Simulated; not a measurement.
Species: He II. Configuration: 1s1.

Calculated with a radial shooting solver on a logarithmic mesh with Libxc functionals: scalar-relativistic Kohn-Sham, r2SCAN, spin-polarised, spherical densities, finite nucleus; open shells are filled with parallel spins first; meta-GGA in the generalised Kohn-Sham scheme; Gaussian nuclear charge, rms radius 1.6755 fm.

Energy parts (hartree):
total: -2.00027
kinetic: 2.00049
electron-nucleus: -4.00043
Hartree: 0.62301
exchange-correlation: -0.62335

Orbitals (lengths in bohr, moments of r in powers of bohr):
orbital  occ.  eigenvalue (hartree)  <1/r>
1s up       1              -1.58812  2.000

The highest occupied level is 1s up at -43.215 eV. The spin density at the nucleus is 2.582 e/bohr^3 (1s 2.582). Summed over all electrons, <r^2> = 0.7620 bohr^2, which gives a Langevin (diamagnetic) susceptibility term of -0.603 x 10^-6 cm^3/mol. Spin moment in Bohr magnetons: 1.

Time and hardware: the calculation behind this took 0.04 s on one thread (processor not recorded).
